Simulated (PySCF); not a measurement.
HFSi (SMILES F[SiH]), singlet, geometry from GFN2-xTB. Base run: DF-B3LYP/aug-cc-pVDZ (PySCF).

Input for PySCF:
```python
from pyscf import gto, scf, dft
import numpy

mol = gto.Mole()
mol.atom = '''
    Si   -0.24845443   -0.32714290    0.45770159
    H    -0.88585188   -1.16646728   -0.57945722
    F     0.48491266    0.63849643   -0.64759612
'''
mol.basis = 'aug-cc-pvdz'
mol.verbose = 4
mol.build()
print('smallest overlap eigenvalue', numpy.linalg.eigvalsh(mol.intor('int1e_ovlp'))[0])

mf = dft.RKS(mol)
mf.xc = 'b3lyp'
mf = mf.density_fit(auxbasis='def2-universal-jkfit')
mf.kernel()
```

Each row names what was changed in the base input (with any setting that the change needs). In the remove_linear_dep_ rows the trigger lindep was set to the same value as the threshold, as in `scf.addons.remove_linear_dep_(mf, threshold=1e-2, lindep=1e-2)`.

```tsv
change	ΔE vs base (µEh)	basis functions	orbitals kept	dipole (D)	SCF cycles	outcome
base	0.0	59	59	1.25	8	converged
remove_linear_dep_ threshold = 1e-2	-	59	-	-	50	not converged
remove_linear_dep_ threshold = 1e-5	0.0	59	59	1.25	8	converged
remove_linear_dep_ threshold = 1e-4	0.0	59	59	1.25	8	converged
remove_linear_dep_ threshold = 1e-3	0.0	59	59	1.25	8	converged
cart = on	-2841	63	63	1.24	8	converged
remove_linear_dep_ threshold = 1e-8	0.0	59	59	1.25	8	converged
uncontracted = on (with mol.basis = 'unc-aug-cc-pvdz')	-9782	96	96	1.26	8	converged
remove_linear_dep_ threshold = 1e-6	0.0	59	59	1.25	8	converged
```
